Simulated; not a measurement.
Input:

```yaml
crystal:
  periodic: [false, false, false]
  atoms:
    - { symbol: C, position_ang: [0.4137, -2.2123, -0.0097] }
    - { symbol: Al, position_ang: [0.6759, -0.3505, -0.7636] }
    - { symbol: C, position_ang: [2.3975, 0.0981, -1.6096] }
    - { symbol: C, position_ang: [-0.6773, 1.0444, -0.6723] }
    - { symbol: Si, position_ang: [-1.1636, 1.3976, 1.0971] }
    - { symbol: "N", position_ang: [-1.8584, -0.0327, 1.8943] }
    - { symbol: H, position_ang: [-0.6379, -2.2278, 0.3891] }
    - { symbol: H, position_ang: [0.5292, -2.9023, -0.8339] }
    - { symbol: H, position_ang: [1.1006, -2.3492, 0.8306] }
    - { symbol: H, position_ang: [2.9004, 0.9379, -1.019] }
    - { symbol: H, position_ang: [3.0844, -0.7906, -1.5331] }
    - { symbol: H, position_ang: [2.2903, 0.4, -2.6361] }
    - { symbol: H, position_ang: [-0.4404, 1.9875, -1.1756] }
    - { symbol: H, position_ang: [-1.6834, 0.6781, -1.1749] }
    - { symbol: H, position_ang: [-2.15, 2.4815, 1.1673] }
    - { symbol: H, position_ang: [0.0584, 1.8499, 1.8484] }
    - { symbol: H, position_ang: [-2.724, -0.251, 1.3776] }
    - { symbol: H, position_ang: [-2.1527, 0.2524, 2.875] }
magnetization:
  spin_polarized: true
basis:
  gaussian: { orbitals: "6-31G" }
hamiltonian:
  xc: b3lyp
relax:
  f_tol: 0.02
  max_steps: 50
```

Launched with:

```bash
$ dft run input.yaml --threads 2 --pin off --max-ram 3072MiB --backend cpu --events-out ev --progress --plain --runs-dir out
```

Hardware: 2 threads of Intel(R) Xeon(R) Platinum 8488C (Sapphire Rapids), with other jobs on the host.

Problem. Roughly how long does this run take, and how much memory?

Solution. 3.7 min, with a peak of 0.36 GiB, for 32 ionic steps.
